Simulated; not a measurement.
`[SiH3][Ge]([Cl])([Cl])[Cl]`. Total charge 0; spin multiplicity 1.

```tsv
atom	x (Å)	y (Å)	z (Å)
Si1	-0.997	0.873	0.010
Ge2	0.795	-0.697	-0.007
Cl3	2.703	0.273	-0.120
Cl4	0.813	-1.911	1.759
Cl5	0.670	-2.030	-1.681
H6	-0.911	1.651	-1.248
H7	-0.813	1.739	1.199
H8	-2.260	0.102	0.088
```

(1) What are the harmonic wavenumbers in cm⁻¹ at PBE0-D4/def2-TZVP (finite differences of forces, unscaled)? (An estimate is asked.)

(2) Is this a minimum?

(3) Give the ideal-gas thermochemistry at 298.15 K and 1 bar (rigid rotor, harmonic oscillator; point group C3v, symmetry number 3).

(4) And at 400, 500, 600, 800 and 1000 K?

Answers

(1) The calculation gave: 85, 85, 91, 143, 144, 164, 334, 430, 433, 433, 518, 518, 849, 928, 928, 2242, 2266, 2266.

(2) Yes, all 18 modes are real.

(3) Zero-point energy 76.9 kJ/mol; H(298) − E = 102.6 kJ/mol; entropy 394.3 J/(mol·K), of which translation 175.5, rotation 115.6, vibration 103.1; G(298) − E = -15.0 kJ/mol. Modes under 100 cm⁻¹ are hindered rotations or soft bends, so the harmonic entropy is rough.

(4) 
```json
{"T (K)": "400", "H − E (kJ/mol)": "115.7", "S (J/mol/K)": "432.1", "G − E (kJ/mol)": "-57.1"}
{"T (K)": "500", "H − E (kJ/mol)": "129.6", "S (J/mol/K)": "463.0", "G − E (kJ/mol)": "-101.9"}
{"T (K)": "600", "H − E (kJ/mol)": "144.1", "S (J/mol/K)": "489.5", "G − E (kJ/mol)": "-149.5"}
{"T (K)": "800", "H − E (kJ/mol)": "174.8", "S (J/mol/K)": "533.6", "G − E (kJ/mol)": "-252.0"}
{"T (K)": "1000", "H − E (kJ/mol)": "207.0", "S (J/mol/K)": "569.5", "G − E (kJ/mol)": "-362.4"}
```

Wall times of runs on this molecule (8 atoms): PBE0-D4/def2-TZVP relaxation, 30 s; PBE0-D4/def2-TZVP vibrational analysis, 3 min. They ran on 4 threads (processor not recorded). The program was a development build.
